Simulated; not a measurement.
All-electron atom: neutral curium in [Rn] 5f7 6d1 7s2.

All-electron calculation, Dirac Kohn-Sham, PBE, spin-unpolarised, spherical densities, finite nucleus; open shells are shared between the two j in proportion to 2j + 1; Fermi nuclear charge, rms radius 5.8153 fm. Program: a radial shooting solver on a logarithmic mesh with Libxc functionals.

Energy parts (eV):
| part | energy |
|---|---|
| total | -852787.04 |
| kinetic | 1068320.48 |
| electron-nucleus | -2222864.82 |
| Hartree | 315855.15 |
| exchange-correlation | -14097.86 |

Orbitals (lengths in bohr, moments of r in powers of bohr; <r^-3> diverges for s and p1/2):
| orbital | occ. | eigenvalue (eV) | <r^-3> |
|---|---|---|---|
| 1s1/2 | 2 | -128361.8 | - |
| 2s1/2 | 2 | -24372.50 | - |
| 2p1/2 | 2 | -23566.88 | - |
| 2p3/2 | 4 | -18827.86 | 41290 |
| 3s1/2 | 2 | -6239.168 | - |
| 3p1/2 | 2 | -5864.944 | - |
| 3p3/2 | 4 | -4760.855 | 10440 |
| 3d3/2 | 4 | -4165.646 | 1866 |
| 3d5/2 | 6 | -3947.164 | 1399 |
| 4s1/2 | 2 | -1631.552 | - |
| 4p1/2 | 2 | -1459.271 | - |
| 4p3/2 | 4 | -1165.251 | 2820 |
| 4d3/2 | 4 | -890.7290 | 477.5 |
| 4d5/2 | 6 | -837.4440 | 347.8 |
| 4f5/2 | 6 | -476.0135 | 88.20 |
| 4f7/2 | 8 | -461.6264 | 82.06 |
| 5s1/2 | 2 | -371.5322 | - |
| 5p1/2 | 2 | -302.2128 | - |
| 5p3/2 | 4 | -229.0133 | 699.0 |
| 5d3/2 | 4 | -127.0016 | 99.98 |
| 5d5/2 | 6 | -116.0587 | 71.64 |
| 5f5/2 | 3 | -7.4410 | 9.044 |
| 5f7/2 | 4 | -6.0456 | 8.136 |
| 6s1/2 | 2 | -55.5584 | - |
| 6p1/2 | 2 | -35.0171 | - |
| 6p3/2 | 4 | -23.1634 | 106.1 |
| 6d3/2 | 0.4 | -2.3856 | 5.617 |
| 6d5/2 | 0.6 | -1.8143 | 3.527 |
| 7s1/2 | 2 | -4.5258 | - |

The highest occupied level is 6d5/2 at -1.814 eV. The density falls to 0.001 e/bohr^3 at r = 5.22 bohr. Summed over all electrons, <r^2> = 98.25 bohr^2, which gives a Langevin (diamagnetic) susceptibility term of -77.8 x 10^-6 cm^3/mol.

Time and hardware: the run behind this took 0.28 s of wall time on one thread (processor not recorded).
